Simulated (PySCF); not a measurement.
These are PySCF with B3LYP-D3(BJ)/def2-TZVP // PBE0-D4/def2-SVP values and carry that method's errors. Gas-phase values, no solvent. One relaxed conformer stands for a flexible species; it need not be the lowest. B3LYP has the VWN-RPA correlation part, as in Gaussian. 

Reference species (SMILES): `[N](C)([In]([O]C)[O]C)C` (neutral, multiplicity 1).

The HOMO is -6.03 eV. The HOMO–LUMO gap is 4.22 eV.

Changed species: `[In]([O]C)([O]C)[O]C` (0 of 3 OCH3 replaced by N(CH3)2; the reference has 1 of 3 OCH3 replaced by N(CH3)2).

Task: Give the shifts of the HOMO and HOMO–LUMO gap.

Result: the HOMO falls by 1.37 eV, to -7.40 eV; the HOMO–LUMO gap rises by 0.87 eV, to 5.09 eV.
